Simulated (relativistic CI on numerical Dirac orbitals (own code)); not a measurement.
## Calculated levels, Lv⁷¹⁺

Computed by Dirac-Coulomb-Breit CI, KLI orbitals optimised for each configuration, a model potential for QED, unscaled Slater integrals (own radial code, finite nucleus).

Configuration list (outside the closed core [Ar] 3d10): 4s²4p⁶4d⁹, 4s²4p⁶4d⁸4f, 4s²4p⁵4d¹⁰, 4s²4p⁵4d⁹4f, 4s4p⁶4d¹⁰, 4s4p⁶4d⁹4f, 4s²4p⁶4d⁸5s, 4s²4p⁶4d⁷4f5s, 4s²4p⁶4d⁸5p, 4s²4p⁶4d⁸5d, 4s²4p⁵4d⁹5s, 4s²4p⁶4d⁷5s5p, 4s²4p⁶4d⁸5f, 4s4p⁶4d⁸4f5s, 4s²4p⁵4d⁹5d, 4p⁶4d¹⁰4f, 4s²4p⁶4d⁸6p, 4s²4p⁶4d⁸6f, 4s²4p⁵4d⁹5g, 4s4p⁶4d⁹5p, 4s²4p⁵4d⁹6s, 4s²4p⁶4d⁸7p, 4s²4p⁶4d⁸7f, 4s²4p⁶4d⁷5s², 4s²4p⁶4d⁶4f5s², 4s²4p⁵4d⁷4f5s², 4s4p⁶4d⁷4f5s², 4p⁶4d¹⁰5s, 4p⁵4d¹⁰4f5s. Double excitations out of closed p, d and f shells are left out; levels of such configurations are missing from the list, as are those of other unlisted configurations, and high levels can miss mixing partners.

The lowest level is 4s²4p⁶4d⁹ ²D5/2, with 100 % of that term; Hund's rules for 4s²4p⁶4d⁹ give ²D with J = 5/2, in agreement.

```
No.  Configuration  Term     J   E (eV)    %  Lifetime (s)         jj configuration (%)
  1      4s²4p⁶4d⁹    ²D   5/2    0.000  100                              4d5/2^5 (100)
  2      4s²4p⁶4d⁹    ²D   3/2  180.857  100      2.03e-08        4d3/2^3 4d5/2^6 (100)
  3    4s²4p⁶4d⁸4f   ²F°   5/2  394.353   29      3.24e-10          4d5/2^4 4f5/2 (100)
  4    4s²4p⁶4d⁸4f   ⁴P°   3/2  397.692   35      2.86e-11           4d5/2^4 4f5/2 (99)
  5    4s²4p⁶4d⁸4f   ⁴F°   7/2  399.062   35      7.58e-11           4d5/2^4 4f5/2 (98)
  6    4s²4p⁶4d⁸4f   ²I°  13/2  401.353   46                        4d5/2^4 4f5/2 (100)
  7    4s²4p⁶4d⁸4f   ⁴G°   9/2  404.086   31      5.73e-04           4d5/2^4 4f5/2 (99)
  8    4s²4p⁶4d⁸4f   ²F°   5/2  405.536   38      2.56e-10           4d5/2^4 4f5/2 (98)
  9    4s²4p⁶4d⁸4f   ⁴H°  11/2  406.576   34      1.62e-03           4d5/2^4 4f5/2 (99)
 10    4s²4p⁶4d⁸4f   ²G°   7/2  411.101   34      3.44e-08           4d5/2^4 4f5/2 (99)
 11    4s²4p⁶4d⁸4f   ²D°   3/2  412.449   47      4.25e-10           4d5/2^4 4f5/2 (99)
 12    4s²4p⁶4d⁸4f   ²H°   9/2  415.643   36      2.94e-04          4d5/2^4 4f5/2 (100)
 13    4s²4p⁶4d⁸4f   ²P°   1/2  416.749   50      1.02e-06          4d5/2^4 4f5/2 (100)
 14    4s²4p⁶4d⁸4f   ²F°   5/2  430.207   56      3.15e-09           4d5/2^4 4f5/2 (99)
 15    4s²4p⁶4d⁸4f   ⁴I°  15/2  454.733   82      1.06e-06          4d5/2^4 4f7/2 (100)
 16    4s²4p⁶4d⁸4f   ²P°   1/2  456.202   46      3.48e-09          4d5/2^4 4f7/2 (100)
 17    4s²4p⁶4d⁸4f   ²G°   9/2  456.794   54      5.44e-07           4d5/2^4 4f7/2 (99)
 18    4s²4p⁶4d⁸4f   ⁴H°  13/2  459.481   67      1.00e-06          4d5/2^4 4f7/2 (100)
 19    4s²4p⁶4d⁸4f   ²F°   7/2  463.504   50      1.39e-09           4d5/2^4 4f7/2 (99)
 20    4s²4p⁶4d⁸4f   ²H°  11/2  463.700   47      8.16e-07           4d5/2^4 4f7/2 (99)
 21    4s²4p⁶4d⁸4f   ²P°   3/2  470.083   40      3.09e-12           4d5/2^4 4f7/2 (92)
 22    4s²4p⁶4d⁸4f   ²G°   9/2  471.498   47      7.28e-07           4d5/2^4 4f7/2 (99)
 23    4s²4p⁶4d⁸4f   ²D°   5/2  475.402   49      4.52e-10           4d5/2^4 4f7/2 (99)
 24    4s²4p⁶4d⁸4f   ⁴G°  11/2  475.865   50      6.91e-07          4d5/2^4 4f7/2 (100)
 25    4s²4p⁶4d⁸4f   ²D°   3/2  480.765   38      2.92e-12           4d5/2^4 4f7/2 (97)
 26    4s²4p⁶4d⁸4f   ²F°   7/2  489.247   54      3.00e-10          4d5/2^4 4f7/2 (100)
 27    4s²4p⁶4d⁸4f   ²D°   5/2  493.609   28      4.29e-13           4d5/2^4 4f7/2 (88)
 28    4s²4p⁶4d⁸4f   ²F°   7/2  494.250   33      4.19e-13           4d5/2^4 4f7/2 (86)
 29     4s²4p⁵4d¹⁰   ²P°   3/2  544.770   70      9.13e-13                 4p3/2^3 (70)
 30    4s²4p⁶4d⁸4f   ⁴F°   3/2  571.120   73      9.26e-11   4d3/2^3 4d5/2^5 4f5/2 (98)
 31    4s²4p⁶4d⁸4f   ⁴D°   1/2  576.594   41      6.89e-11   4d3/2^3 4d5/2^5 4f5/2 (99)
 32    4s²4p⁶4d⁸4f   ⁴G°   5/2  577.343   40      4.13e-11   4d3/2^3 4d5/2^5 4f5/2 (98)
 33    4s²4p⁶4d⁸4f   ⁴I°  11/2  579.243   61      1.56e-08  4d3/2^3 4d5/2^5 4f5/2 (100)
 34    4s²4p⁶4d⁸4f   ⁴H°   9/2  580.919   48      1.56e-08  4d3/2^3 4d5/2^5 4f5/2 (100)
 35    4s²4p⁶4d⁸4f   ⁴F°   3/2  581.440   30      4.95e-11   4d3/2^3 4d5/2^5 4f5/2 (98)
 36    4s²4p⁶4d⁸4f   ⁴H°   7/2  581.852   36      5.70e-11   4d3/2^3 4d5/2^5 4f5/2 (99)
 37    4s²4p⁶4d⁸4f   ²K°  13/2  583.406   76      6.22e-08  4d3/2^3 4d5/2^5 4f5/2 (100)
 38    4s²4p⁶4d⁸4f   ²G°   9/2  586.879   30      2.94e-08   4d3/2^3 4d5/2^5 4f5/2 (99)
 39    4s²4p⁶4d⁸4f   ²F°   5/2  589.067   32      1.50e-09   4d3/2^3 4d5/2^5 4f5/2 (99)
 40    4s²4p⁶4d⁸4f   ²F°   7/2  592.259   40      2.34e-11   4d3/2^3 4d5/2^5 4f5/2 (99)
 41    4s²4p⁶4d⁸4f   ⁴D°   1/2  592.617   59      1.11e-09   4d3/2^3 4d5/2^5 4f5/2 (98)
 42    4s²4p⁶4d⁸4f   ⁴D°   3/2  598.166   49      4.32e-11   4d3/2^3 4d5/2^5 4f5/2 (99)
 43    4s²4p⁶4d⁸4f   ²I°  11/2  600.043   67      5.26e-08  4d3/2^3 4d5/2^5 4f5/2 (100)
 44    4s²4p⁶4d⁸4f   ⁴G°   5/2  600.112   37      2.59e-11   4d3/2^3 4d5/2^5 4f5/2 (99)
 45    4s²4p⁶4d⁸4f   ⁴G°   7/2  601.208   48      3.33e-11   4d3/2^3 4d5/2^5 4f5/2 (99)
 46    4s²4p⁶4d⁸4f   ²H°   9/2  603.921   53      4.62e-08   4d3/2^3 4d5/2^5 4f5/2 (99)
 47    4s²4p⁶4d⁸4f   ⁴F°   9/2  631.939   55      2.08e-08   4d3/2^3 4d5/2^5 4f7/2 (99)
 48    4s²4p⁶4d⁸4f   ⁴P°   1/2  634.825   31      1.22e-10  4d3/2^3 4d5/2^5 4f7/2 (100)
 49    4s²4p⁶4d⁸4f   ⁴I°  13/2  635.436   59      1.46e-08  4d3/2^3 4d5/2^5 4f7/2 (100)
 50    4s²4p⁶4d⁸4f   ²F°   7/2  636.435   76      7.18e-14   4d3/2^3 4d5/2^5 4f5/2 (88)
 51    4s²4p⁶4d⁸4f   ²D°   5/2  636.651   63      9.13e-14   4d3/2^3 4d5/2^5 4f5/2 (71)
 52    4s²4p⁶4d⁸4f   ²G°   7/2  636.777   40      3.38e-11   4d3/2^3 4d5/2^5 4f7/2 (99)
 53    4s²4p⁶4d⁸4f   ²D°   3/2  637.425   33      6.36e-12   4d3/2^3 4d5/2^5 4f7/2 (99)
 54    4s²4p⁶4d⁸4f   ⁴H°  11/2  638.699   48      1.57e-08  4d3/2^3 4d5/2^5 4f7/2 (100)
 55    4s²4p⁶4d⁸4f   ²K°  15/2  639.965   82      5.62e-08  4d3/2^3 4d5/2^5 4f7/2 (100)
 56    4s²4p⁶4d⁸4f   ²F°   5/2  640.396   28      3.65e-13   4d3/2^3 4d5/2^5 4f7/2 (80)
 57    4s²4p⁶4d⁸4f   ²F°   7/2  642.705   39      3.13e-11   4d3/2^3 4d5/2^5 4f7/2 (99)
 58    4s²4p⁶4d⁸4f   ²F°   5/2  645.105   54      5.00e-12   4d3/2^3 4d5/2^5 4f7/2 (98)
 59    4s²4p⁶4d⁸4f   ⁴G°  11/2  645.383   36      2.45e-08  4d3/2^3 4d5/2^5 4f7/2 (100)
 60    4s²4p⁶4d⁸4f   ²H°   9/2  645.990   37      1.81e-08   4d3/2^3 4d5/2^5 4f7/2 (99)
 61    4s²4p⁶4d⁸4f   ²P°   3/2  647.686   57      5.26e-14   4d3/2^3 4d5/2^5 4f5/2 (73)
 62    4s²4p⁶4d⁸4f   ²D°   3/2  652.662   45      4.74e-12   4d3/2^3 4d5/2^5 4f7/2 (98)
 63    4s²4p⁶4d⁸4f   ²I°  13/2  655.565   82      5.09e-08  4d3/2^3 4d5/2^5 4f7/2 (100)
 64    4s²4p⁶4d⁸4f   ⁴G°   9/2  655.685   53      1.99e-08  4d3/2^3 4d5/2^5 4f7/2 (100)
 65    4s²4p⁶4d⁸4f   ⁴D°   7/2  656.793   51      1.71e-10  4d3/2^3 4d5/2^5 4f7/2 (100)
 66    4s²4p⁶4d⁸4f   ²D°   5/2  658.390   45      3.59e-11   4d3/2^3 4d5/2^5 4f7/2 (99)
 67    4s²4p⁶4d⁸4f   ²G°   9/2  658.673   66      4.89e-08  4d3/2^3 4d5/2^5 4f7/2 (100)
 68    4s²4p⁶4d⁸4f   ²F°   7/2  658.888   41      2.72e-10   4d3/2^3 4d5/2^5 4f7/2 (99)
 69    4s²4p⁶4d⁸4f   ²H°  11/2  659.496   67      4.53e-08  4d3/2^3 4d5/2^5 4f7/2 (100)
 70    4s²4p⁶4d⁸4f   ²F°   5/2  675.812   45      3.84e-13   4d3/2^3 4d5/2^5 4f7/2 (86)
```

Energies count from the lowest computed level; ° marks odd parity; lifetimes are radiative, by E1, M1, E2, M2, E3 decay to levels of this space only; some are left blank where a channel outside the calculation adds to the decay or the decay crosses a small, uncertain gap. Filled j subshells are mostly left out of the jj labels.

The mean weight of the leading LS term, summed over parents, in these 70 levels is 50 %, and that of the leading jj configuration (from the same eigenvectors) 97 %, so jj coupling describes them better and the LS labels are nominal.

At this charge energies of transitions that change n are usually good to better than 1 %, and those within a shell (Δn = 0) to a few per cent.

LS names give the leading component of a level, which can be under half, so a name can repeat, a term be missing and a line seem to break the LS rules.

Run time: the calculation behind this needed 3.3 s of wall time on one thread of AMD EPYC 9R45 (Zen 5). The host was shared with other jobs, which can slow a run.
